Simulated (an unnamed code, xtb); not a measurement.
# Isomers of C3H9NOSi in order of energy

8 gas-phase structures of C3H9NOSi, from a drawn sample of its isomers (lower ones may exist). Each was relaxed with GFN2-xTB; where two conformers were screened, the lower at r2SCAN-D4/def2-SVP is listed:

A. `N[Si@@H]1CCCO1`, a singlet
B. `C=NCC[SiH2]O`, a singlet
C. `C/C=C\O[SiH2]N`, a singlet
D. `C=CO[SiH2]NC`, a singlet
E. `C=C(C)[Si@H](N)O`, a singlet
F. `C[SiH2]NC(C)=O`, a singlet
G. `C=N[Si@H](C)OC`, a singlet
H. `[H]/N=C(\C)CO[SiH3]`, a singlet

Problem. Make a reasoned guess at their ranking by r2SCAN-D4/def2-SVP single-point energy.

Solution. Calculated order at r2SCAN-D4/def2-SVP: A (0.0), F (30.3), E (38.6), C (97.2), G (114.1), D (141.6), B (148.9), H (192.6) kJ/mol.

Energies above the lowest of each column, in kJ/mol; the last columns are at PBE0-D3(BJ)/def2-SVP geometries and were run for some of them only (a dash: not run or not comparable):

```tsv
structure	GFN2-xTB	HF/STO-3G	r2SCAN-D4/def2-SVP	PBE0-D3(BJ)/def2-SVP	CCSD(T)/def2-SVP + ΔMP2/def2-TZVPP
A	0.0	0.0	0.0	0.0	0.0
F	58.9	109.3	30.3	40.0	68.2
E	88.3	206.6	38.6	46.1	15.4
C	38.9	215.7	97.2	–	–
G	113.6	177.7	114.1	–	–
D	57.1	240.3	141.6	–	–
B	111.6	255.8	148.9	–	–
H	85.4	274.0	192.6	–	–
```

Every level run on A puts it lowest or level with the lowest. CCSD(T)/def2-SVP + ΔMP2/def2-TZVPP orders those it was run on as A (0.0), E (15.4), F (68.2) kJ/mol. Some further structures that were screened fall inside this span and aren't listed. Flexible structures stand in one conformer each, not always the lowest. Frequencies (GFN2-xTB) were run for A, E, F alone. The ΔMP2 step shifts differences by up to 47.0 kJ/mol, which makes them less sure. ΔMP2 is the change of the MP2 energy from the smaller to the larger basis.

Over these structures GFN2-xTB departs from r2SCAN-D4/def2-SVP by 45.7 kJ/mol on average once a common shift is removed. The r2SCAN-D4/def2-SVP energy: about 1.4 s on a shared host (unnamed code).

Hardware for the timed runs behind this: 4 threads of Arm Neoverse V2. The machines were shared with other jobs. The unnamed code was a development build.
